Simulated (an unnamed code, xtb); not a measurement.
## Isomers of C3H6BO+ in order of energy

3 gas-phase structures of C3H6BO+, from a drawn sample of its isomers (lower ones may exist). Each was relaxed with GFN2-xTB:

A. `B1CCC=[O+]1`, a singlet
B. `B1C=CC[OH+]1`, a singlet
C. a singlet given by its coordinates

C (Å):

```tsv
atom	x (Å)	y (Å)	z (Å)
C	-1.6031	0.3354	-1.7674
C	-0.9846	-0.3492	3.0571
C	-1.2154	-1.1348	2.0234
B	-1.4584	-0.2012	-0.3624
O	-1.3441	-0.6411	0.7538
H	-1.0768	-0.2846	-2.4944
H	-2.6464	0.3777	-2.0830
H	-1.2018	1.3456	-1.8609
H	-0.8894	-0.7689	4.0430
H	-0.8838	0.7200	2.9632
H	-1.3234	-2.2109	2.0601
```

Close contacts (Å): C1–B4 1.51, C2–C3 1.32, C3–O5 1.37, B4–O5 1.21, C1–H6 1.09, C1–H7 1.09, C1–H8 1.09, C2–H9 1.08, C2–H10 1.08, C3–H11 1.08.

Task: Estimate their order in r2SCAN-D4/def2-SVP energy at these geometries, lowest first.

Result: Calculated order at r2SCAN-D4/def2-SVP: A (0.0), C (0.2), B (26.7) kJ/mol. Less than 1 kcal/mol parts A and C, so the order within that pair means little.

Energies above the lowest of each column, in kJ/mol; the last columns are at PBE0-D3(BJ)/def2-SVP geometries:

```tsv
structure	GFN2-xTB	HF/STO-3G	r2SCAN-D4/def2-SVP	PBE0-D3(BJ)/def2-SVP	CCSD(T)/def2-SVP + ΔMP2/def2-TZVPP
A	37.3	0.0	0.0	0.0	1.4
C	0.0	50.6	0.2	8.7	0.0
B	57.5	9.1	26.7	21.2	10.8
```

CCSD(T)/def2-SVP + ΔMP2/def2-TZVPP has A and C within 1 kcal/mol of each other at the bottom, and every level picks one of them. CCSD(T)/def2-SVP + ΔMP2/def2-TZVPP orders those it was run on as C (0.0), A (1.4), B (10.8) kJ/mol. Less than 1 kcal/mol parts C and A, so the order within that pair means little. Flexible structures stand in one conformer each, not always the lowest. C keeps a small imaginary mode. ΔMP2 is the change of the MP2 energy from the smaller to the larger basis.

Programs: unnamed code, xtb 6.7.1.

Wall-clock times with 11 atoms in the input: unnamed code (18 runs), 0.72 s to 5 min each. They ran on 2 threads of Intel Xeon at 2.5 GHz (Skylake/Cascade Lake). The times give a sense of scale. The hosts were shared with other jobs. The unnamed code was a development build.
